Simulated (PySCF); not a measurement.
Screening by computed properties: pick the candidate that meets the target.

All species are isolated and taken at one optimised geometry, non-relativistic unless stated. Electronic properties by PySCF.

Dipoles, sizes and rotational constants follow the conformer. The torsions of the flexible species, by atom-mapped SMILES:
- `[N:1]#[C:2][CH2:3][CH2:4][P:5]=[C:6]=[O:7]`: C2–C3–C4–P5 69°, C3–C4–P5–C6 -78°
- `[CH3:1][CH2:2][C:3]1=[CH:4][P@@H:5]1=[O:6]`: C1–C2–C3–C4 -139°
- `[NH2:1][CH2:2][C:3]([F:4])([F:5])[F:6]`: N1–C2–C3–F4 60°, H–N1–C2–C3 178°, H–N1–C2–C3 -61°
- `[CH3:1][O:2][C:3]1=[C:4]([CH3:5])[PH:6]1`: C1–O2–C3–C4 -172°
- `[CH3:1][N:2]([CH3:3])[SiH2:4][CH2:5][C:6]#[N:7]`: C1–N2–Si4–C5 47°, N2–Si4–C5–C6 -75°

**Question.** Wanted: lowest singlet excitation between 4.84 eV and 5.2 eV (TDDFT B3LYP/def2-SVPD) and static isotropic polarisability above 50 au (B3LYP/def2-SVPD), at GFN2-xTB geometries. Which candidate meets both?
A. `c1cc[nH]c1`
B. `CCC1=C[P@@H]1=O`
C. `C/C=C/C#N`
D. `O=C=PCCC#N`
E. `COC1PC=1C`
F. `N#CC1CC1`
G. `NCC(F)(F)F`

**Answer.** B. Computed values:
| species | lowest singlet excitation | static isotropic polarisability |
| --- | --- | --- |
| O=C=PCCC#N | 2.82 eV | 77.2 au |
| COC1PC=1C | 4.78 eV | 79.1 au |
| CCC1=C[P@@H]1=O | 4.90 eV | 72.2 au |
| c1cc[nH]c1 | 5.46 eV | 51.7 au |
| C/C=C/C#N | 6.17 eV | 55.2 au |
| NCC(F)(F)F | 6.39 eV | 38.2 au |
| N#CC1CC1 | 7.09 eV | 49.0 au |

**Question.** Wanted: HOMO–LUMO gap above 8 eV (B3LYP/def2-SVPD) and electronic spatial extent ⟨r²⟩ about the centre of nuclear charge below 700 bohr² (B3LYP/def2-SVPD), at GFN2-xTB geometries. Which candidate meets both?
A. `N#CCCP=C=O`
B. `c1cc[nH]c1`
C. `CCC1=C[P@@H]1=O`
D. `NCC(F)(F)F`
E. `C1(=C(P1)C)OC`
F. `N#CC1CC1`

**Answer.** F. Computed values:
```csv
species,HOMO–LUMO gap,electronic spatial extent ⟨r²⟩ about the centre of nuclear charge
N#CCCP=C=O,4.28 eV,882 bohr²
C1(=C(P1)C)OC,5.87 eV,829 bohr²
CCC1=C[P@@H]1=O,6.13 eV,817 bohr²
c1cc[nH]c1,6.45 eV,303 bohr²
NCC(F)(F)F,7.57 eV,508 bohr²
N#CC1CC1,8.43 eV,402 bohr²
```

**Question.** Wanted: dipole moment below 3.5 D (B3LYP/def2-SVPD) and lowest triplet excitation (Tamm–Dancoff) below 5 eV (TDA B3LYP/def2-SVPD), at GFN2-xTB geometries. Which candidate meets both?
A. `N#CC1CC1`
B. `N#CCCP=C=O`
C. `COC1=C(C)P1`
D. `CN(C)[SiH2]CC#N`
E. `C(N)C(F)(F)F`

**Answer.** C. Computed values:
| species | dipole moment | lowest triplet excitation (Tamm–Dancoff) |
| --- | --- | --- |
| COC1=C(C)P1 | 1.05 D | 4.08 eV |
| C(N)C(F)(F)F | 3.09 D | 6.10 eV |
| CN(C)[SiH2]CC#N | 3.90 D | 5.36 eV |
| N#CC1CC1 | 4.35 D | 6.25 eV |
| N#CCCP=C=O | 4.75 D | 2.48 eV |

**Question.** Wanted: smallest rotational constant below 1.4 GHz (GFN2-xTB) and HOMO energy above -7.6 eV (B3LYP/def2-SVPD), at GFN2-xTB geometries. Which candidate meets both?
A. `C(C#N)CP=C=O`
B. `C/C=C/C#N`
C. `C1(C#N)CC1`
D. `CCC1=C[P@@H]1=O`
E. `c1cc[nH]c1`
F. `NCC(F)(F)F`

**Answer.** A. Computed values:
```csv
species,smallest rotational constant,HOMO energy
C(C#N)CP=C=O,1.277 GHz,-6.67 eV
CCC1=C[P@@H]1=O,1.540 GHz,-7.15 eV
C/C=C/C#N,2.236 GHz,-7.77 eV
NCC(F)(F)F,2.775 GHz,-7.42 eV
C1(C#N)CC1,3.341 GHz,-8.40 eV
c1cc[nH]c1,4.625 GHz,-5.94 eV
```

Run times: 8 timed runs behind this (TDDFT B3LYP/def2-SVPD; inputs of 10 to 17 atoms) took 8 to 59 s of wall time each (median 26 s), on one thread of Arm Neoverse N1 (where recorded). Some hosts were shared, so the times are rough.
